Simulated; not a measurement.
`FBC[CH2][AlH2]` + `N[CH2][SnH3]` → `FBN[CH2][SnH3]` + `C[CH2][AlH2]`  (ligand exchange at a B–C bond)

Gas-phase electronic energies from the program, PBE0-D4/def2-TZVP geometries. CCSD(T)/CBS adds triple-zeta CCSD(T) − MP2 to the extrapolated MP2 energy (def2 sets, frozen cores). DFT in def2-TZVPP. def2 core potentials past Kr. For Sn outer-core shells are correlated without core-valence functions, which leaves a few kJ/mol of doubt a bond. Each species was taken in one conformer, which may not be the lowest.

Question: Is it downhill or uphill in electronic energy at CCSD(T)/CBS, and by how much? (An estimate is asked.)

Answer: Computed: Downhill: ΔE = -137.0 kJ/mol.

Question: What do these levels give: r2SCAN, CCSD(T)/def2-TZVPP, HF/def2-QZVPP, MP2/def2-QZVPP, SCS-MP2/def2-QZVPP, HF/CBS(def2)? (Best estimate.)

Answer: Computed: r2SCAN -136.9, CCSD(T)/def2-TZVPP -137.7, HF/def2-QZVPP -148.6, MP2/def2-QZVPP -136.6, SCS-MP2/def2-QZVPP -139.4, HF/CBS(def2) -148.6 kJ/mol.

Largest T1 diagnostic among the species: 0.013.

In def2-TZVPP, CCSD(T) changes the Hartree–Fock value by +11.5 kJ/mol (the triples alone add +1.8 kJ/mol) and MP2 changes it by +11.9 kJ/mol.

Wall times of runs on species here (10 to 12 atoms): PBE0-D4/def2-TZVPP single point (4 runs), 1.5 to 6.5 s each; CCSD(T)/def2-TZVPP single point (4 runs), 18 s to 12 min each. They ran on 2 to 4 threads of various Arm Neoverse processors (where recorded). Some hosts were shared, and the program was a development build.
